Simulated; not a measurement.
Input (wB97X-V/def2-TZVPD):

Input:
```yaml
crystal:
  periodic: [false, false, false]
  atoms:
    - {symbol: Cu, position_ang: [-0.34363524, -0.13852505, -0.26355625]}
    - {symbol: O, position_ang: [1.11958749, 0.34008522, 0.84044434]}
    - {symbol: H, position_ang: [1.00872216, 1.29654475, 0.91957655]}
basis:
  gaussian:
    orbitals: def2-TZVPD
hamiltonian:
  xc: {name: wB97X-V}
total_charge: -1
magnetization: {spin_polarized: true, initial_magnetization: 1}
output: {forces: true}
```

End of the output:

```
integrals: 0.04 GiB planned
773 factors; their error is unknown
integrals: 0.07 GiB planned
166 factors; integrals over basis functions are off by at most 1.0e-4 eV
mean field: 0.54 GiB planned
mean field evaluation 1: about -46685.7373 eV, gradient 9.3e1 eV
mean field evaluation 2: about -46650.3430 eV, gradient 1.8e2 eV
mean field evaluation 4: about -46699.9688 eV, gradient 4.2e0 eV
mean field evaluation 8: about -46700.2328 eV, gradient 3.3e-1 eV
mean field evaluation 16: about -46700.3191 eV, gradient 2.3e-3 eV
mean field -46700.31906644 eV, -1716.2050710786 hartree, gradient 5.7e-5 eV, S^2 0.756000; 0 other end points of the search recorded, 0 dependent functions left out
the calculation of the forces begins
reference -46700.31906656 eV, -1716.2050710829 hartree; 20, 19 occupied and 77, 78 virtual orbitals, 773 factors
Total energy: -46700.31906656 eV, -1716.2050710829 hartree
Atom 0 at    -0.343635    -0.138525    -0.263556 Å, force     0.095008    -0.040292     0.059981 eV/Å
Atom 1 at     1.119587     0.340085     0.840444 Å, force    -0.213689     0.122424    -0.129693 eV/Å
Atom 2 at     1.008722     1.296545     0.919577 Å, force     0.118682    -0.082132     0.069712 eV/Å
Dipole moment:     0.013936     0.210236     0.044240 e Å
```

The spin state was set by rule; other spins were not relaxed.
